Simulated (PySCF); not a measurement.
PySCF was given this input:
```python
from pyscf import gto, scf, dft

mol = gto.M(
    atom='''
C     1.93060000   -0.08730000   -1.56730000
O     0.63350000   -0.01390000   -0.97590000
C     0.57850000    0.56490000    0.32720000
C    -0.59750000   -0.16080000    1.02790000
C    -1.92710000    0.53040000    0.81500000
O    -0.59460000   -1.47940000    0.39330000
H     2.62190000   -0.64650000   -0.93340000
H     1.80380000   -0.59500000   -2.52060000
H     2.31800000    0.91650000   -1.74010000
H     0.39530000    1.63880000    0.26010000
H     1.51860000    0.39250000    0.85960000
H    -0.39250000   -0.30930000    2.09050000
H    -2.10730000    0.71080000   -0.24240000
H    -1.92870000    1.48670000    1.32630000
H    -2.74270000   -0.05820000    1.22640000
H    -1.50240000   -1.75090000    0.16710000
H    -0.00750000   -1.13950000   -0.51360000
''',
    basis='6-31g',
    charge=1,
    verbose=4,
)

mf = dft.RKS(mol)
mf.xc = 'pw91,pw91'
mf.kernel()
```

Problem. What does this run give for the nuclear repulsion energy, HOMO energy, HOMO-LUMO gap, Mulliken (on the basis functions themselves) charges in atom order, total energy?

Solution. 
| Property | Value |
|---|---|
| nuclear repulsion energy | 278.6749 Eh |
| HOMO energy | -11.92 eV |
| HOMO-LUMO gap | 6.75 eV |
| Mulliken (on the basis functions themselves) charges in atom order | C1 -0.25, O2 -0.54, C3 -0.09, C4 -0.02, C5 -0.50, O6 -0.56, H7 0.20, H8 0.23, H9 0.23, H10 0.24, H11 0.22, H12 0.26, H13 0.20, H14 0.23, H15 0.21, H16 0.46, H17 0.47 |
| total energy | -308.9886 Eh |
